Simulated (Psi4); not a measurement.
CHF₂, charge +1, singlet, geometry from GFN2-xTB (a state made from the parent by changing its charge). Base run: SVWN/def2-SV(P) run with Psi4.

Psi4 was given this input:
```
memory 2 GB

molecule mol {
1 1
  F    -1.060880   -0.201912    0.010853
  C     0.008967    0.418304    0.004075
  F     1.051258   -0.246935   -0.015226
  H     0.032794    1.529795    0.014903
}

set basis def2-sv(p)
set reference rks

energy('svwn')
print_variables()
```

Each row names what was changed in the base input (with any setting that the change needs).

```json
[
 {"change": "base", "ΔE vs base (µEh)": "0.0", "SCF cycles": "7", "grid points": "87363", "basis functions": "44"},
 {"change": "diis_max_vecs = 15", "ΔE vs base (µEh)": "0.0", "SCF cycles": "7", "grid points": "87363", "basis functions": "44"},
 {"change": "dft_spherical_points = 974", "ΔE vs base (µEh)": "-1.6", "SCF cycles": "7", "grid points": "281521", "basis functions": "44"},
 {"change": "damping_percentage = 50", "ΔE vs base (µEh)": "-1.7", "SCF cycles": "32", "grid points": "87363", "basis functions": "44"},
 {"change": "cholesky_tolerance = 1e-6 (with scf_type cd)", "ΔE vs base (µEh)": "57.0", "SCF cycles": "7", "grid points": "87363", "basis functions": "44"},
 {"change": "damping_percentage = 20", "ΔE vs base (µEh)": "-0.4", "SCF cycles": "16", "grid points": "87363", "basis functions": "44"},
 {"change": "dft_basis_tolerance = 1e-8", "ΔE vs base (µEh)": "0.0", "SCF cycles": "7", "grid points": "86195", "basis functions": "44"},
 {"change": "dft_spherical_points = 590", "ΔE vs base (µEh)": "-0.4", "SCF cycles": "7", "grid points": "170514", "basis functions": "44"},
 {"change": "dft_spherical_points = 194", "ΔE vs base (µEh)": "166", "SCF cycles": "7", "grid points": "56149", "basis functions": "44"},
 {"change": "guess = core", "ΔE vs base (µEh)": "0.0", "SCF cycles": "11", "grid points": "87363", "basis functions": "44"},
 {"change": "dft_radial_points = 99", "ΔE vs base (µEh)": "0.2", "SCF cycles": "7", "grid points": "115351", "basis functions": "44"},
 {"change": "dft_spherical_points = 110", "ΔE vs base (µEh)": "496", "SCF cycles": "7", "grid points": "31766", "basis functions": "44"},
 {"change": "guess = modhuckel", "ΔE vs base (µEh)": "0.0", "SCF cycles": "8", "grid points": "87363", "basis functions": "44"}
]
```
